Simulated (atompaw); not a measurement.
# PBE PAW (atompaw) dataset for silver (Ag), scalar-relativistic all-electron reference.

The input file (atompaw 4.2.0.5):

```
Ag 47
GGA-PBE scalarrelativistic loggrid 1500 logderivrange -9 5 351
5 5 4 0 0 0
5 0 1
5 1 0
0 0 0
c
c
c
v
v
c
c
v
v
c
v
2
1.85 1.50 1.80 1.05
n
n
y
-0.1
n
bloechl sinc
3 0 ultrasoft
PWSCFOUT
UPFDX 0.0125d0 UPFXMIN -7.d0 UPFZMESH 47.d0
END
```

Command:

```bash
atompaw < Ag.input > Ag.log
```

The program printed (summary file):

```
Completed calculations for Ag (AE)

 Exchange-correlation type: GGA, Perdew-Burke-Ernzerhof

 Radial integration grid is logarithmic
 r0 =   1.8425370E-04 h =   8.6599239E-03   n =      1500 rmax =   8.0000000E+01

 Scalar relativistic calculation

 AEatom converged in  31 iterations
   nz     =  47.00
   delta  =       1.923919166737E-15

 All Electron Orbital energies:
  n  l      occupancy      energy
  1  0      2.0000000E+00 -1.8617536E+03
  2  0      2.0000000E+00 -2.7411531E+02
  3  0      2.0000000E+00 -5.0252301E+01
  4  0      2.0000000E+00 -6.9861777E+00
  5  0      1.0000000E+00 -3.2376010E-01
  2  1      6.0000000E+00 -2.4586873E+02
  3  1      6.0000000E+00 -4.0974988E+01
  4  1      6.0000000E+00 -4.3046156E+00
  5  1      0.0000000E+00 -5.4127496E-02
  3  2      1.0000000E+01 -2.6347600E+01
  4  2      1.0000000E+01 -5.4708985E-01

 Total energy
   Total                    :   -10632.06975546532522

 ---
 Completed calculations for Ag (SC)

 Exchange-correlation type: GGA, Perdew-Burke-Ernzerhof

 Radial integration grid is logarithmic
 r0 =   1.8425370E-04 h =   8.6599239E-03   n =      1500 rmax =   8.0000000E+01

 Scalar relativistic calculation

 SCatom converged in   6 iterations
   nz     =  47.00
   delta  =       6.002157764768E-17

 Valence Electron Orbital energies:
  n  l      occupancy      energy
   4  0      2.0000000E+00 -6.9861777E+00
   5  0      1.0000000E+00 -3.2376010E-01
   4  1      6.0000000E+00 -4.3046156E+00
   5  1      0.0000000E+00 -5.4127497E-02
   4  2      1.0000000E+01 -5.4708986E-01

 Total energy
   Total                    :   -10632.06975551047435
   Valence                  :     -557.19578326664714

 PAW parameters:
       lmax =            2
         rc =    1.8654889902850436
        irc =         1066
   rc_shape =    1.5023059686913971
    rc_vloc =    1.8019691426839481
    rc_core =    1.0532620684349268
   Vloc: Non norm-conserving form with l= 3;e=   0.0000E+00
   Projector type: Bloechl + Gram-Schmidt ortho.
   Sinc^2 compensation charge shape zeroed at   1.5023E+00

 Number of basis functions     6
 No.   n  nodes  l      Energy         Cp coeff         Occ
  1    4    3    0   -0.6986178E+01 -0.2806637E+01  0.2000000E+01
  2    5    4    0   -0.3237601E+00 -0.7951715E+01  0.1000000E+01
  3    4    2    1   -0.4304616E+01  0.1725829E+01  0.6000000E+01
  4    5    3    1   -0.5412750E-01  0.7707411E+00  0.0000000E+00
  5    4    1    2   -0.5470899E+00  0.3837651E+01  0.1000000E+02
  6  999    2    2   -0.1000000E+00  0.4193590E+02  0.0000000E+00

 Eigenvalues of overlap operator (in the basis of projectors):
    1        1.04706061E-02
    2        3.49974459E-01
    3        1.12821108E+00
    4        1.97709783E+00
    5        3.98806904E+00
    6        2.58373825E+01

 Orbital leakage outside PAW augmentation regions
   orb  is_core?  %out_of_sphere
   1 0    T          -0.00
   2 0    T           0.00
   3 0    T           0.00
   4 0    F           0.83
   5 0    F          88.36
   2 1    T           0.00
   3 1    T           0.00
   4 1    F           2.44
   5 1    F          97.86
   3 2    T           0.00
   4 2    F          20.41

 Summary of PAW energies
   Total valence energy     :   -557.19579876426451
   Smooth energy            :    116.59154953786796
   One center               :   -673.78734830213250
   Smooth kinetic           :     89.00428461101305
   Vloc energy              :      9.87742544921777
   Smooth exch-corr         :    -27.18346993398359
   One-center xc            :   -270.98257457964564
```

The run took about 3.4 s on one core of a shared server CPU.
